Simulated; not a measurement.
Geometry optimisation, DFT LDA, scalar-relativistic, plane waves, PAW.

Input file:

```yaml
crystal:
  lattice:
    - [8.1, 0.0, 0.0]
    - [0.0, 5.727565, 0.0]
    - [0.0, 0.0, 18.727565]
  atoms:
    - { symbol: Al, position: [0.0, 0.0, 0.05339722] }
    - { symbol: Al, position: [0.5, 0.0, 0.05339722] }
    - { symbol: Al, position: [0.0, 0.49999999, 0.05339722] }
    - { symbol: Al, position: [0.5, 0.49999999, 0.05339722] }
    - { symbol: Al, position: [0.25, 0.25, 0.12985624] }
    - { symbol: Al, position: [0.75, 0.25, 0.12985624] }
    - { symbol: Al, position: [0.25, 0.74999999, 0.12985624] }
    - { symbol: Al, position: [0.75, 0.74999999, 0.12985624] }
    - { symbol: Al, position: [0.0, 0.0, 0.20631526] }
    - { symbol: Al, position: [0.5, 0.0, 0.20631526] }
    - { symbol: Al, position: [0.0, 0.49999999, 0.20631526] }
    - { symbol: Al, position: [0.5, 0.49999999, 0.20631526] }
    - { symbol: Al, position: [0.25, 0.25, 0.28277428] }
    - { symbol: Al, position: [0.75, 0.25, 0.28277428] }
    - { symbol: Al, position: [0.25, 0.74999999, 0.28277428] }
    - { symbol: Al, position: [0.75, 0.74999999, 0.28277428] }
    - { symbol: Al, position: [0.0, 0.0, 0.3592333] }
    - { symbol: Al, position: [0.5, 0.0, 0.3592333] }
    - { symbol: Al, position: [0.0, 0.49999999, 0.3592333] }
    - { symbol: Al, position: [0.5, 0.49999999, 0.3592333] }
    - { symbol: Ge, position: [0.66666667, 0.16666666, 0.45801816] }
    - { symbol: H, position: [0.66666667, -0.33333333, 0.35229166] }
    - { symbol: H, position: [0.56949663, 0.34112935, 0.51963856] }
basis:
  ecutwfc: 420.0
kpoints:
  mp_grid: { grid: [2, 3, 1] }
hamiltonian:
  xc: lda
  pseudopotentials: { kind: paw, paw: { folder: soft_1 } }
scf:
  occupations: { method: gaussian, width: 0.05 }
  lower_state_search: "off"
relax:
  f_tol: 0.03
  max_steps: 60
  adjacent_minimum: "off"
  constraints: [{ sites: [0, 1, 2, 3, 4, 5, 6, 7] }]
```

Launched with:

```bash
$ dft run input.yaml --threads 2 --pin off --max-ram 5120MiB --backend cpu --events-out ev --progress --plain --runs-dir out
```

Where does it end, and by what steps?

The run converged. Limits of this set-up: coarse k mesh, thin slab, slab without dipole correction, no dispersion correction for a molecule that may bind weakly, PAW files made for another functional. After 10 steps the energy has fallen by 1.472 eV; Ge21 moved furthest, 1.00 Å. Joined: Al14–Ge21 (3.38 → 2.72 Å), Al17–Ge21 (3.41 → 2.86 Å), Al19–Ge21 (3.79 → 2.86 Å).

```tsv
step	energy less start (eV)	largest force component (eV/Å)	accepted
0	0.0000	2.027	yes
1	-0.6350	0.929	yes
2	-0.9819	0.411	yes
3	-1.2356	0.281	yes
4	-1.3659	0.178	yes
5	-1.4317	0.117	yes
6	-1.4480	0.345	yes
7	-1.4612	0.224	yes
8	-1.4694	0.114	yes
9	-1.4713	0.034	yes
10	-1.4716	0.014	yes
```

```xyz
23
Lattice="8.1000 0.0000 0.0000 0.0000 5.7276 0.0000 0.0000 0.0000 18.7276" Properties=species:S:1:pos:R:3
Al 0.000 0.000 1.000
Al 4.050 0.000 1.000
Al 0.000 2.864 1.000
Al 4.050 2.864 1.000
Al 2.025 1.432 2.432
Al 6.075 1.432 2.432
Al 2.025 4.296 2.432
Al 6.075 4.296 2.432
Al 0.009 -0.002 3.757
Al 3.971 -0.001 3.758
Al 0.008 2.864 3.757
Al 3.972 2.865 3.757
Al 1.796 1.431 5.321
Al 6.009 1.431 5.044
Al 1.874 4.296 5.269
Al 6.081 4.296 5.054
Al -0.260 0.012 6.562
Al 3.868 0.001 6.470
Al -0.259 2.852 6.560
Al 3.867 2.858 6.466
Ge 5.651 1.431 7.739
H 5.001 -1.435 6.565
H 5.209 1.441 9.250
```

The run took 33 s on 2 threads of Intel(R) Xeon(R) 6975P-C (Granite Rapids) (shared host), peak memory 0.99 GiB.
